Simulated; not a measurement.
```yaml
crystal:
  periodic: [false, false, false]
  atoms:
    - {symbol: Zr, position_ang: [-1.133644, 0.142749, -1.420734]}
    - {symbol: C, position_ang: [-2.227519, -1.100943, 0.068030]}
    - {symbol: C, position_ang: [-0.199295, -1.228625, -2.916267]}
    - {symbol: C, position_ang: [-2.483246, 1.541252, -2.512691]}
    - {symbol: N, position_ang: [0.344390, 1.122703, -0.406569]}
    - {symbol: Zr, position_ang: [1.266072, 0.364339, 1.253372]}
    - {symbol: C, position_ang: [3.240790, 1.341370, 1.602727]}
    - {symbol: C, position_ang: [1.503137, -1.828219, 0.937161]}
    - {symbol: C, position_ang: [-0.028649, 0.681677, 3.044248]}
    - {symbol: H, position_ang: [-2.128280, -2.175133, -0.214002]}
    - {symbol: H, position_ang: [-1.866306, -1.000285, 1.116115]}
    - {symbol: H, position_ang: [-3.314001, -0.851420, 0.068776]}
    - {symbol: H, position_ang: [-0.919538, -2.040788, -3.176553]}
    - {symbol: H, position_ang: [0.033176, -0.680742, -3.859656]}
    - {symbol: H, position_ang: [0.741930, -1.712322, -2.573144]}
    - {symbol: H, position_ang: [-3.496303, 1.560948, -2.048716]}
    - {symbol: H, position_ang: [-2.114844, 2.590613, -2.553257]}
    - {symbol: H, position_ang: [-2.605372, 1.192695, -3.565006]}
    - {symbol: H, position_ang: [0.635933, 2.058717, -0.739202]}
    - {symbol: H, position_ang: [3.440018, 1.417850, 2.697545]}
    - {symbol: H, position_ang: [4.068927, 0.746318, 1.152493]}
    - {symbol: H, position_ang: [3.304536, 2.371823, 1.184601]}
    - {symbol: H, position_ang: [1.072103, -2.381708, 1.803211]}
    - {symbol: H, position_ang: [2.586108, -2.086835, 0.877037]}
    - {symbol: H, position_ang: [1.017291, -2.223683, 0.017598]}
    - {symbol: H, position_ang: [0.542310, 1.237078, 3.825047]}
    - {symbol: H, position_ang: [-0.968115, 1.243447, 2.853425]}
    - {symbol: H, position_ang: [-0.311600, -0.302847, 3.484401]}
basis:
  gaussian: {orbitals: def2-TZVP, initial_orbitals: start.molden}
total_charge: 1
magnetization: {spin_polarized: true, initial_magnetization: 1}
hamiltonian: {xc: {name: wB97M-V}}
scf: {omitted_lower_state_checks: [starts]}
output: {orbitals: {seedname: orbitals}}
```

The file start.molden holds the orbitals of an earlier run on this structure, at another level or in another basis.

```sh
$ dft run in.yaml --threads 4 --pin off --events-out ev --progress --plain --max-ram 6963MiB
```

Problem. Does this run fit into the memory that it is given?

Solution. No. It has 411 basis functions, and the program plans for 8 GiB where 7 GiB are given.

The wB97M-V/def2-TZVP single point behind this (28 atoms in its input) lasted 9.5 s of wall time on 4 threads of Arm Neoverse V2. The host was shared with other jobs. The program was a development build.
